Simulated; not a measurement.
`CN[SiH](O)Br` + `OCO[SiH3]` → `O[SiH](Br)O[SiH3]` + `CNCO`  (formal exchange of groups at the Si–N bond)

Isolated molecules relaxed with PBE0-D4/def2-TZVP; ΔE leaves out vibrations. CCSD(T)/CBS is the MP2 limit (def2-TZVPP, def2-QZVPP) plus CCSD(T) − MP2 in def2-TZVPP, frozen cores. For Br outer-core shells are correlated without core-valence functions, which leaves a few kJ/mol of doubt a bond. Scalar relativity is left out up to krypton. One conformer a species, not always the lowest.

| species | CCSD(T)/CBS(def2) energy (Eh) |
| --- | --- |
| `CN[SiH](O)Br` | -3034.06616 |
| `OCO[SiH3]` | -481.10433 |
| `O[SiH](Br)O[SiH3]` | -3305.02778 |
| `CNCO` | -210.17507 |

Task: Work out ΔE.

Result: ΔE = (-3305.02778) + (-210.17507) − (-3034.06616) − (-481.10433) = -0.03236 Eh = -85.0 kJ/mol.

Largest T1 diagnostic among the species: 0.011.

From PBE to PBE0 (25 % exact exchange), in def2-TZVPP and without D4, ΔE moves by −4.1 kJ/mol. In def2-TZVPP, CCSD(T) changes the Hartree–Fock value by +5.1 kJ/mol (the triples alone add +1.2 kJ/mol) and MP2 changes it by +3.4 kJ/mol.

Wall-clock times of runs on species here (10 to 11 atoms): PBE0-D4/def2-TZVPP single point (4 runs), 3 to 6.5 s each; PBE0-D4/def2-TZVP vibrational analysis (3 runs), 2.4 to 3 min each. They ran on 2 to 4 threads of various AMD EPYC and Arm Neoverse processors. The hosts were shared with other jobs. The program was a development build.
